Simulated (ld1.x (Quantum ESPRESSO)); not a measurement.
# PBE PAW dataset for silver, scalar-relativistic all-electron reference.

ld1.x (Quantum ESPRESSO) 7.5 was run on this input:

```
&input
   title='Ag', zed=47., rel=1, dft='PBE', iswitch=3,
   config='[Kr] 4d10 5s1 5p0',
   nld=3, rlderiv=2.00, eminld=-9.0, emaxld=5.0, deld=0.04
 /
 &inputp
   pseudotype=3, lpaw=.true., tm=.true., lloc=-2, rcloc=1.35,
   nlcc=.true., new_core_ps=.true., rcore=1.05,
   which_augfun='BESSEL', rmatch_augfun=1.05,
   file_pseudopw='Ag.UPF', file_wfcaegen='ae.wfc', file_wfcncgen='nc.wfc', file_beta='beta', file_chi='chi', file_wfcusgen='us.wfc'
 /
6
4S  1  0   2.00   0.00  1.40  1.50  0.0
5S  2  0   1.00   0.00  1.40  1.50  0.0
4P  2  1   6.00   0.00  1.65  1.80  0.0
5P  3  1   0.00   0.00  1.65  1.80  0.0
4D  3  2  10.00   0.00  1.65  1.85  0.0
4D  3  2   0.00   1.75  1.65  1.85  0.0
 &test
   configts(1)='4s2 4p6 4d10 5s1 5p0'
 /
```

Command:

```bash
ld1.x < Ag.in > Ag.out
```

The program printed (shortened: banner, matrices, multipoles, cross overlaps and the repeated all-electron block are left out):

```
Program LD1 v.7.5
     --------------------------- All-electron run ----------------------------

     Ag
     scalar relativistic calculation

     atomic number is 47.00
     dft =PBE   lsd =0 sic =0 latt =0  beta=0.20 tr2=1.0E-14
     Exchange-correlation= PBE
                           (   1   4   3   4   0   0   0)
     mesh =1237 r(mesh) =  99.46963 a.u. xmin = -7.00 dx = 0.01250
     1 Ry =  13.60569312 eV, c = 137.03599908

     n l     nl                  e(Ry)          e(Ha)          e(eV)
     1 0     1S 1( 2.00)     -1861.7536      -930.8768    -25330.4483
     2 0     2S 1( 2.00)      -274.1154      -137.0577     -3729.5296
     2 1     2P 1( 6.00)      -245.8688      -122.9344     -3345.2153
     3 0     3S 1( 2.00)       -50.2523       -25.1262      -683.7174
     3 1     3P 1( 6.00)       -40.9750       -20.4875      -557.4932
     4 0     4S 1( 2.00)        -6.9861        -3.4931       -95.0511
     4 1     4P 1( 6.00)        -4.3046        -2.1523       -58.5668
     3 2     3D 1(10.00)       -26.3476       -13.1738      -358.4778
     4 2     4D 1(10.00)        -0.5471        -0.2735        -7.4433
     5 0     5S 1( 1.00)        -0.3237        -0.1619        -4.4046
     5 1     5P 1( 0.00)        -0.0541        -0.0271        -0.7367

     final scf error:  5.8E-15 reached in  29 iterations

     Etot =  -10632.075544 Ry,   -5316.037772 Ha, -144656.757108 eV

     Ekin =   11045.682223 Ry,    5522.841111 Ha,  150284.162659 eV
     Encl =  -25700.050737 Ry,  -12850.025369 Ha, -349667.003579 eV
     Eh   =    4320.465290 Ry,    2160.232645 Ha,   58782.924888 eV
     Exc  =    -298.172319 Ry,    -149.086160 Ha,   -4056.841075 eV

     normalization and overlap integrals

     s(1S/1S) =  1.000000  <r> =   0.0311  <r2> =    0.0013  r(max) =   0.0202
     s(2S/2S) =  1.000000  <r> =   0.1349  <r2> =    0.0215  r(max) =   0.1136
     s(2P/2P) =  1.000000  <r> =   0.1177  <r2> =    0.0169  r(max) =   0.0907
     s(3S/3S) =  1.000000  <r> =   0.3685  <r2> =    0.1553  r(max) =   0.3328
     s(3P/3P) =  1.000000  <r> =   0.3676  <r2> =    0.1569  r(max) =   0.3246
     s(4S/4S) =  1.000000  <r> =   0.9120  <r2> =    0.9431  r(max) =   0.8186
     s(4P/4P) =  1.000000  <r> =   1.0010  <r2> =    1.1499  r(max) =   0.8714
     s(3D/3D) =  1.000000  <r> =   0.3458  <r2> =    0.1425  r(max) =   0.2725
     s(4D/4D) =  1.000000  <r> =   1.4179  <r2> =    2.5077  r(max) =   1.0381
     s(5S/5S) =  1.000000  <r> =   3.1661  <r2> =   11.7172  r(max) =   2.4902
     s(5P/5P) =  1.000000  <r> =   5.3534  <r2> =   35.0967  r(max) =   3.8569

     ------------------------ End of All-electron run ------------------------

     --------------------- Generating PAW atomic setup --------------------

      Generating local potential from pseudized AE potential:
      Matching radius rcloc =   1.3500
      Enforcing V''(0)=0 (lloc=-2)

      Local pseudo, rcloc= 1.350 Estimated cut-off energy=    17.77 Ry

      Computing core charge for nlcc:

       r > 1.05 : true rho core
      Core charge pseudized with two Bessel functions
      Integrated core pseudo-charge :   1.26
      Wfc-us  4S rcutus= 1.492  Estimated cut-off energy=    24.82 Ry
      Wfc-us  5S rcutus= 1.492  Estimated cut-off energy=    49.97 Ry
      Wfc-us  4P rcutus= 1.822  Estimated cut-off energy=    26.29 Ry
      Wfc-us  5P rcutus= 1.822  Estimated cut-off energy=    49.15 Ry
      Wfc-us  4D rcutus= 1.868  Estimated cut-off energy=    33.54 Ry
      Wfc-us  4D rcutus= 1.868  Estimated cut-off energy=    58.97 Ry

     Required augmentation: BESSEL   radius:    1.050000
     Suggested rho cutoff for augmentation:  89.86 Ry

     Estimated PAW energy = -557.202231 Ryd

     ------------------- End of pseudopotential generation -------------------

     Computing logarithmic derivative in   2.00095
     Computing logarithmic derivative in   2.00095
     Computing the partial wave expansion
     R is outside the sphere for l=    0 j= 0.00
     R is outside the sphere for l=    0 j= 0.00
     R is outside the sphere for l=    1 j= 0.00
     R is outside the sphere for l=    1 j= 0.00
     R is outside the sphere for l=    2 j= 0.00
     R is outside the sphere for l=    2 j= 0.00

     ---------------------- Testing the pseudopotential ----------------------

     Ag
     scalar relativistic calculation

     atomic number is 47.00   valence charge is 19.00
     dft = SLA  PW   PBX  PBC   lsd =0 sic =0 latt =0  beta=0.20 tr2=1.0E-14
     mesh =1237 r(mesh) =  99.46963 xmin = -7.00 dx = 0.01250

     n l     nl             e AE (Ry)        e PS (Ry)    De AE-PS (Ry)
     1 0     4S   1( 2.00)       -6.98613       -6.98607       -0.00006
     2 1     4P   1( 6.00)       -4.30458       -4.30449       -0.00009
     3 2     4D   1(10.00)       -0.54707       -0.54702       -0.00005
     2 0     5S   1( 1.00)       -0.32373       -0.32373       -0.00000
     3 1     5P   1( 0.00)       -0.05415       -0.05416        0.00001

     eps = 1.7E-15  iter =  8

     Etot =  -10632.075544 Ry,   -5316.037772 Ha, -144656.757108 eV
     Etotps =  -557.202151 Ry,    -278.601075 Ha,   -7581.121469 eV

     Ekin =     392.618806 Ry,     196.309403 Ha,    5341.850993 eV
     Encl =    -909.346408 Ry,    -454.673204 Ha,  -12372.288170 eV
     Ehrt =     257.697944 Ry,     128.848972 Ha,    3506.159144 eV
     Ecxc =    -298.172493 Ry,    -149.086246 Ha,   -4056.843436 eV
     (Ecc =      -1.855560 Ry,      -0.927780 Ha,     -25.246177 eV)

     ---------------------- End of pseudopotential test ----------------------
```

The ghost test of this file was not conclusive. Its overlap operator is not positive definite in a basis up to 400 Ry (lowest eigenvalue s -6.32), so the file is unfit for use: the generalised eigenproblem breaks down once the basis is large enough, and its test numbers describe a broken file.

Generation and configuration tests took about 2.4 s on one core of a shared server CPU.

Transferability test of the new file with ld1.x, input:

```
&input
   title='Ag', zed=47., rel=1, dft='PBE', iswitch=2,
   config='[Kr] 4d10 5s1 5p0'
 /
 &test
   file_pseudo='Ag.UPF', nconf=8,
   configts(1)='4s2 4p6 4d10 5s1 5p0',
   configts(2)='4s2 4p6 4d10 5s0 5p0',
   configts(3)='4s2 4p6 4d9 5s0 5p0',
   configts(4)='4s2 4p6 4d8 5s0 5p0',
   configts(5)='4s2 4p6 4d9 5s1 5p1',
   configts(6)='4s2 4p6 4d9 5s2 5p0',
   configts(7)='4s2 4p6 4d10 5s0 5p1',
   configts(8)='4s2 4p6 4d10 5s0.5 5p0'
 /
```

```bash
ld1.x < Ag.test.in > Ag.test.out
```

Pseudopotential blocks of its output, shortened (energy terms left out; the distinct warnings before each block abridged to one line each):

```
     ---------------------- Testing the pseudopotential ----------------------

     n l     nl             e AE (Ry)        e PS (Ry)    De AE-PS (Ry)
     1 0     4S   1( 2.00)       -6.98613       -6.98607       -0.00006
     2 1     4P   1( 6.00)       -4.30458       -4.30449       -0.00009
     3 2     4D   1(10.00)       -0.54707       -0.54702       -0.00005
     2 0     5S   1( 1.00)       -0.32373       -0.32373       -0.00000
     3 1     5P   1( 0.00)       -0.05415       -0.05416        0.00001

     eps = 1.7E-15  iter =  8

     Etot =  -10632.075544 Ry,   -5316.037772 Ha, -144656.757108 eV
     Etotps =  -557.202151 Ry,    -278.601075 Ha,   -7581.121469 eV

     ---------------------- End of pseudopotential test ----------------------

          ---------------------- Testing the pseudopotential ----------------------

     n l     nl             e AE (Ry)        e PS (Ry)    De AE-PS (Ry)
     1 0     4S   1( 2.00)       -7.59065       -7.59038       -0.00027
     2 1     4P   1( 6.00)       -4.91145       -4.91135       -0.00010
     3 2     4D   1(10.00)       -1.14941       -1.14942        0.00000
     2 0     5S   1( 0.00)       -0.82952       -0.82952       -0.00000
     3 1     5P   1( 0.00)       -0.46274       -0.46273       -0.00001

     eps = 4.7E-15  iter = 12

     Etot =  -10631.505396 Ry,   -5315.752698 Ha, -144648.999851 eV
     Etotps =  -556.631895 Ry,    -278.315947 Ha,   -7573.362744 eV
     dEtot_ae =       0.570148 Ry
     dEtot_ps =       0.570256 Ry,   Delta E=      -0.000108 Ry

     ---------------------- End of pseudopotential test ----------------------

          ---------------------- Testing the pseudopotential ----------------------

     n l     nl             e AE (Ry)        e PS (Ry)    De AE-PS (Ry)
     1 0     4S   1( 2.00)       -8.64340       -8.64322       -0.00019
     2 1     4P   1( 6.00)       -5.95168       -5.95280        0.00113
     3 2     4D   1( 9.00)       -2.12347       -2.12457        0.00110
     2 0     5S   1( 0.00)       -1.52825       -1.52537       -0.00287
     3 1     5P   1( 0.00)       -1.05448       -1.05779        0.00330

     eps = 7.1E-15  iter = 11

     Etot =  -10629.880051 Ry,   -5314.940025 Ha, -144626.885902 eV
     Etotps =  -555.005913 Ry,    -277.502956 Ha,   -7551.240131 eV
     dEtot_ae =       2.195493 Ry
     dEtot_ps =       2.196238 Ry,   Delta E=      -0.000745 Ry

     ---------------------- End of pseudopotential test ----------------------

          BEWARE! Errors in PS-KS equations
     Warning: n=1, l=0 expected 0 nodes, found 1
     Warning: n=2, l=0 expected 1 nodes, found 3
     Warning: n=2, l=1 expected 0 nodes, found 1
     ---------------------- Testing the pseudopotential ----------------------

     n l     nl             e AE (Ry)        e PS (Ry)    De AE-PS (Ry)
     1 0     4S   1( 2.00)       -9.82713       -7.19120       -2.63593  !
     2 1     4P   1( 6.00)       -7.11735       -7.11735        0.00000
     3 2     4D   1( 8.00)       -3.21492       -3.32058        0.10566  !
     2 0     5S   1( 0.00)       -2.31048       -2.31048        0.00000
     3 1     5P   1( 0.00)       -1.74292       -1.74292        0.00000

     eps = 8.4E-15  iter = 12

     Etot =  -10627.219911 Ry,   -5313.609956 Ha, -144590.692866 eV
     Etotps =  -345.118080 Ry,    -172.559040 Ha,   -4695.570686 eV
     dEtot_ae =       4.855632 Ry
     dEtot_ps =     212.084071 Ry,   Delta E=    -207.228439 Ry

     ---------------------- End of pseudopotential test ----------------------

          ---------------------- Testing the pseudopotential ----------------------

     n l     nl             e AE (Ry)        e PS (Ry)    De AE-PS (Ry)
     1 0     4S   1( 2.00)       -7.42853       -7.43199        0.00346
     2 1     4P   1( 6.00)       -4.73559       -4.74148        0.00588  !
     3 2     4D   1( 9.00)       -0.92072       -0.92505        0.00433
     2 0     5S   1( 1.00)       -0.49606       -0.49452       -0.00154
     3 1     5P   1( 1.00)       -0.15316       -0.15318        0.00002

     eps = 9.7E-15  iter = 20

     Etot =  -10631.445495 Ry,   -5315.722747 Ha, -144648.184856 eV
     Etotps =  -556.570291 Ry,    -278.285145 Ha,   -7572.524574 eV
     dEtot_ae =       0.630049 Ry
     dEtot_ps =       0.631860 Ry,   Delta E=      -0.001811 Ry

     ---------------------- End of pseudopotential test ----------------------

          ---------------------- Testing the pseudopotential ----------------------

     n l     nl             e AE (Ry)        e PS (Ry)    De AE-PS (Ry)
     1 0     4S   1( 2.00)       -7.29087       -7.29855        0.00768  !
     2 1     4P   1( 6.00)       -4.59742       -4.60690        0.00948  !
     3 2     4D   1( 9.00)       -0.78718       -0.79362        0.00644  !
     2 0     5S   1( 2.00)       -0.40805       -0.40793       -0.00012
     3 1     5P   1( 0.00)       -0.09034       -0.08997       -0.00036

     eps = 5.1E-15  iter = 22

     Etot =  -10631.775891 Ry,   -5315.887945 Ha, -144652.680124 eV
     Etotps =  -556.900335 Ry,    -278.450168 Ha,   -7577.015059 eV
     dEtot_ae =       0.299653 Ry
     dEtot_ps =       0.301816 Ry,   Delta E=      -0.002163 Ry

     ---------------------- End of pseudopotential test ----------------------

          ---------------------- Testing the pseudopotential ----------------------

     n l     nl             e AE (Ry)        e PS (Ry)    De AE-PS (Ry)
     1 0     4S   1( 2.00)       -7.13467       -7.13413       -0.00054
     2 1     4P   1( 6.00)       -4.45436       -4.45417       -0.00019
     3 2     4D   1(10.00)       -0.69327       -0.69334        0.00007
     2 0     5S   1( 0.00)       -0.42303       -0.42304        0.00002
     3 1     5P   1( 1.00)       -0.12424       -0.12421       -0.00003

     eps = 8.1E-15  iter = 13

     Etot =  -10631.791410 Ry,   -5315.895705 Ha, -144652.891267 eV
     Etotps =  -556.917930 Ry,    -278.458965 Ha,   -7577.254449 eV
     dEtot_ae =       0.284134 Ry
     dEtot_ps =       0.284221 Ry,   Delta E=      -0.000087 Ry

     ---------------------- End of pseudopotential test ----------------------

          ---------------------- Testing the pseudopotential ----------------------

     n l     nl             e AE (Ry)        e PS (Ry)    De AE-PS (Ry)
     1 0     4S   1( 2.00)       -7.27486       -7.27472       -0.00014
     2 1     4P   1( 6.00)       -4.59451       -4.59441       -0.00009
     3 2     4D   1(10.00)       -0.83550       -0.83547       -0.00003
     2 0     5S   1( 0.50)       -0.56705       -0.56705        0.00000
     3 1     5P   1( 0.00)       -0.24582       -0.24582        0.00000

     eps = 8.3E-15  iter = 11

     Etot =  -10631.853820 Ry,   -5315.926910 Ha, -144653.740400 eV
     Etotps =  -556.980385 Ry,    -278.490193 Ha,   -7578.104199 eV
     dEtot_ae =       0.221724 Ry
     dEtot_ps =       0.221765 Ry,   Delta E=      -0.000041 Ry

     ---------------------- End of pseudopotential test ----------------------
```
